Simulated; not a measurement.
The gradient vanishes at this geometry of Ba(OH)2 (point group D∞h).

```xyz
5

Ba     0.0000     0.0000     0.0000
O     -0.4061     0.0000     2.2713
H     -0.5768     0.0000     3.2244
O      0.4061     0.0000    -2.2713
H      0.5768     0.0000    -3.2244
```
Charge 0, spin multiplicity 1.

Problem. Minimum or saddle, according to PBE/def2-TZVP with def2 ECPs, restricted?

Solution. Saddle of order 2, 78i, 78i cm⁻¹. Vibrational wavenumbers (cm⁻¹): 78i, 78i, 419, 447, 447, 452, 472, 472, 3756, 3758. The lowest imaginary mode moves mainly H3, H5, O4, O2. Stepping along it and relaxing lowers the energy by 3.92 kcal/mol: the bonds are kept, in a shape that is bent, 123° (that point against this one: Ba–O 2.26 against 2.31 Å; sorted bond angles differing by up to 57°), and the point group is then C2v (minimum).
